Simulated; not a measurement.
Values are calculated unless marked as measured or tabulated.
Species: S IV. Configuration: [Ne] 3s2 4f1 (not the ground configuration). Code: a radial shooting solver on a logarithmic mesh with Libxc functionals. Model: scalar-relativistic Kohn-Sham, LDA (Slater exchange, Perdew-Wang correlation), spin-unpolarised, spherical densities, finite nucleus; Fermi nuclear charge, rms radius 3.2611 fm.

Radial electron density D(r) = 4 pi r^2 rho(r):

r (bohr),D(r) (e/bohr)
0.005363,0.8412
0.006984,1.349
0.009094,2.131
0.01184,3.298
0.01554,5.031
0.02024,7.318
0.02635,10.18
0.03432,13.37
0.04504,16.39
0.05865,18.16
0.07637,17.98
0.1002,15.75
0.1305,13.00
0.17,11.93
0.2213,13.74
0.2905,16.77
0.3783,17.15
0.4926,13.23
0.6414,7.342
0.8419,3.220
1.096,2.056
1.427,1.743
1.859,1.046
2.44,0.4344
3.177,0.2911
4.137,0.2738
5.43,0.1611
7.07,0.04430
9.206,0.004461
11.99,0.0001267

D(r) has 2 maxima, at r = 0.0656, 0.341 bohr, and minima at 0.165 bohr, inside which lie 2.18 electrons.

Time and hardware: the run behind this took 0.06 s (wall time) on one thread (processor not recorded).
